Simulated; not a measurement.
Neutral nickel, 28 electrons, occupied as [Ar] 3d5.5 4s2 4p2.5 (fractional occupations, a model configuration). Method: Dirac Kohn-Sham, PBE, spin-unpolarised, spherical densities, finite nucleus; open shells are shared between the two j in proportion to 2j + 1; Fermi nuclear charge, rms radius 3.7757 fm; computed with a radial shooting solver on a logarithmic mesh with Libxc functionals.

Unscreened Slater integrals over Kohn-Sham orbitals (hartree). Large and small components are both included.

| integral | value |
|---|---|
| F0(4p3/2,4p3/2) | 0.30700 |
| F2(4p3/2,4p3/2) | 0.15761 |
| F0(4p3/2,4p1/2) | 0.30907 |
| G2(4p3/2,4p1/2) | 0.15863 |
| F0(4p3/2,4s1/2) | 0.34247 |
| G1(4p3/2,4s1/2) | 0.21783 |
| F0(4p3/2,3d5/2) | 0.40446 |
| F2(4p3/2,3d5/2) | 0.078730 |
| G1(4p3/2,3d5/2) | 0.027943 |
| G3(4p3/2,3d5/2) | 0.024467 |
| F0(4p1/2,4p1/2) | 0.31119 |
| F0(4p1/2,4s1/2) | 0.34542 |
| G1(4p1/2,4s1/2) | 0.22172 |
| F0(4p1/2,3d5/2) | 0.40953 |
| G3(4p1/2,3d5/2) | 0.025370 |
| F0(4s1/2,4s1/2) | 0.39464 |
| F0(4s1/2,3d5/2) | 0.50321 |
| G2(4s1/2,3d5/2) | 0.048929 |
| F0(3d5/2,3d5/2) | 1.0872 |
| F2(3d5/2,3d5/2) | 0.51262 |
| F4(3d5/2,3d5/2) | 0.32090 |

The run behind this took 0.07 s on one thread (processor not recorded).
